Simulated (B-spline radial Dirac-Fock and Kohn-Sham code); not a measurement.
# Diagram lines of Sg¹³⁺

System: seaborgium as Sg¹³⁺ in the configuration [Rn] 5f7 (tabulated as the ground configuration, which this calculation does not bear out).

The run's input, task.json:

```json
{"items": [{
  "Z": 106,
  "q": 13,
  "cfg": [[1, 0, 2], [2, 0, 2], [2, 1, 6], [3, 0, 2], [3, 1, 6], [3, 2, 10], [4, 0, 2], [4, 1, 6], [4, 2, 10], [4, 3, 14], [5, 0, 2], [5, 1, 6], [5, 2, 10], [5, 3, 7], [6, 0, 2], [6, 1, 6]],
  "A": 269,
  "rrms": 5.9666,
  "do": ["binding"]
}]}
```

Launch: `python xray_run.py task.json out`

Calculated with an atomic code on a B-spline grid, using Dirac-Fock (average of configuration) total-energy differences with a finite nucleus, the Breit interaction including its frequency dependence, and self-energy and vacuum-polarisation corrections. A line energy is the difference of two single-hole energies; the list is a selection of electric-dipole transitions between resolved j subshells. The model has no electron correlation.

```tsv
line	energy (keV)	wavelength (Å)
K-N3	163.044	0.076043
K-N2	162.512	0.076292
K-M3	158.369	0.078288
K-M2	156.476	0.079235
K-L3	140.814	0.088048
K-L2	132.946	0.093259
L1-O3	32.473	0.38181
L2-O4	31.589	0.39249
L1-N3	31.131	0.39826
L1-N2	30.599	0.40519
L2-N4	30.447	0.40721
L2-N1	29.340	0.42258
L1-M3	26.456	0.46865
L2-M4	26.147	0.47418
L1-M2	24.564	0.50475
L3-O5	23.744	0.52217
L3-O1	23.325	0.53154
L2-M1	23.054	0.53781
L3-N5	22.671	0.54689
L3-N4	22.580	0.54909
```
